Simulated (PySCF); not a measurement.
# C₆ coefficients of unlike pairs at PBE

Calculated with PySCF 2.14 from the dipole response of each species, C₆(A,B) = (3/π) ∫ α_A(iu) α_B(iu) du, in atomic units, from isotropic polarisabilities. For ions this is the dispersion term alone; charge-induced terms of lower order in 1/R come first.

```csv
species,configuration,basis,relativity,α (bohr³),C₆ (like pair)
Ge,[Ar] 3d10 4s2 4p2 (3P),dyall-av2z (16s12p8d),none,43.95,387.4
Xe,[Xe] (1S),aug-cc-pwCVQZ-PP with ECP28MDF (10s10p8d6f4g1h),core potential,28.98,310.4
Cd⁺,[Kr] 4d10 5s1 (2S),"aug-cc-pVTZ-PP with one added diffuse shell each of s, p, d, f, g type with ECP28MDF (7s7p6d4f3g)",core potential,22.22,133.9
Rn,[Rn] (1S),aug-cc-pwCVQZ-PP with ECP60MDF (10s10p8d6f4g1h),core potential,35.74,442.0
```

Estimate C₆ for Rn with Xe.

The integral gives 370.2. The combination rule 2 C_A C_B / (C_A α_B/α_A + C_B α_A/α_B) gives 370.2 and the geometric mean 370.4.

No spin-orbit coupling is included.

The other pairs:

```tsv
pair	C₆
Rn, Cd⁺	242.0
Cd⁺, Xe	202.3
Rn, Ge	399.1
Xe, Ge	332.5
Cd⁺, Ge	220.8
```

Timing: 4 timed runs behind this took 8.3 to 29 s of wall time each, on 1 to 2 threads of Arm Neoverse N1 or Arm Neoverse V1. The hosts were shared with other jobs, which can slow a run. Work shared with other runs, such as the integrals, isn't counted.
